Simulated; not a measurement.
A nudged elastic band was laid between two geometries of C2H7BS + H2 (13 atoms, charge 0, multiplicity 1).

Theory: RKS PBE0-D4/def2-SVP.

* movable images: 7
* climbing image: yes
* spring: 5.0 eV/Å²
* optimiser: quadratic models (default)
* start path: through a guess of the saddle point
* force threshold: 0.05 eV/Å
* iteration limit: 60
* end points: relaxed

First end point:

```xyz
13
Properties=species:S:1:pos:R:3
B 0.230 -0.038 0.504
S 1.829 0.778 0.639
C -1.129 0.745 0.616
C 0.259 -1.594 0.269
H 0.844 0.709 -2.400
H 0.367 0.590 -2.982
H 1.408 2.051 0.808
H -1.042 1.839 0.675
H -1.783 0.494 -0.236
H -1.668 0.398 1.516
H -0.386 -2.103 1.008
H -0.185 -1.815 -0.718
H 1.257 -2.054 0.303
```

Last end point:

```xyz
13
Properties=species:S:1:pos:R:3
B -0.149 0.011 -0.386
S 1.648 0.941 0.379
C -1.291 0.712 0.492
C 0.139 -1.542 -0.121
H 2.546 0.573 -0.562
H -0.080 0.373 -1.554
H 1.522 2.187 -0.130
H -1.369 1.804 0.361
H -2.258 0.295 0.156
H -1.220 0.497 1.572
H 0.239 -1.802 0.947
H -0.737 -2.102 -0.496
H 1.012 -1.948 -0.658
```

Problem. Which bonds break or form, and what moves?

Solution. Bonds broken: H5–H6. Bonds formed: B1–H6, S2–H5. C2H7BS + H2 becomes C2H9BS.

Problem. What energy profile does the band end with?

Solution. It converged. The highest image is number 5 of 0 to 8, 1.05 eV above the first end and 0.49 eV above the last; the last end lies 0.56 eV above the first. A vibrational analysis at the climbing image gives one clearly imaginary mode, 655i cm⁻¹: a first-order saddle point. The orbitals stay closed-shell, which can raise the energy where a bond breaks towards radicals; this wasn't checked here.

```json
{"image": "0", "path coordinate (Å)": "0.00", "energy (eV)": "0.00", "H5–H6 (Å)": "0.76", "B1–H6 (Å)": "3.55", "S2–H5 (Å)": "3.20"}
{"image": "1", "path coordinate (Å)": "0.64", "energy (eV)": "0.01", "H5–H6 (Å)": "0.76", "B1–H6 (Å)": "3.24", "S2–H5 (Å)": "3.15"}
{"image": "2", "path coordinate (Å)": "1.28", "energy (eV)": "0.05", "H5–H6 (Å)": "0.76", "B1–H6 (Å)": "2.84", "S2–H5 (Å)": "2.95"}
{"image": "3", "path coordinate (Å)": "1.92", "energy (eV)": "0.21", "H5–H6 (Å)": "0.76", "B1–H6 (Å)": "2.31", "S2–H5 (Å)": "2.59"}
{"image": "4", "path coordinate (Å)": "2.56", "energy (eV)": "0.61", "H5–H6 (Å)": "0.80", "B1–H6 (Å)": "1.72", "S2–H5 (Å)": "2.19"}
{"image": "5", "path coordinate (Å)": "3.20", "energy (eV)": "1.05", "H5–H6 (Å)": "1.14", "B1–H6 (Å)": "1.30", "S2–H5 (Å)": "1.58"}
{"image": "6", "path coordinate (Å)": "3.98", "energy (eV)": "0.75", "H5–H6 (Å)": "1.90", "B1–H6 (Å)": "1.23", "S2–H5 (Å)": "1.35"}
{"image": "7", "path coordinate (Å)": "4.76", "energy (eV)": "0.59", "H5–H6 (Å)": "2.58", "B1–H6 (Å)": "1.22", "S2–H5 (Å)": "1.35"}
{"image": "8", "path coordinate (Å)": "5.54", "energy (eV)": "0.56", "H5–H6 (Å)": "2.81", "B1–H6 (Å)": "1.22", "S2–H5 (Å)": "1.35"}
```

Problem. What is the geometry of the highest image?

Solution. 
```xyz
13
Properties=species:S:1:pos:R:3
B 0.060 -0.020 -0.244
S 1.866 0.822 0.450
C -1.177 0.789 0.335
C 0.230 -1.589 -0.069
H 1.131 0.664 -0.937
H 0.222 0.281 -1.500
H 1.421 2.092 0.571
H -1.148 1.869 0.123
H -2.114 0.399 -0.098
H -1.248 0.661 1.428
H 0.190 -1.866 0.997
H -0.600 -2.112 -0.574
H 1.168 -1.991 -0.483
```

Problem. What are the harmonic wavenumbers there?

Solution. 655i, 205, 212, 222, 251, 320, 331, 575, 684, 759, 780, 810, 959, 964, 1044, 1139, 1167, 1278, 1325, 1338, 1434, 1438, 1449, 1451, 1660, 2149, 2715, 3044, 3047, 3133, 3138, 3142, 3144 cm⁻¹.

The band took 9 iterations and of the order of 3 core-minutes.

The run took 100 s on 2 threads of Intel(R) Xeon(R) 6975P-C (Granite Rapids), on a shared host, peak memory 0.23 GiB.
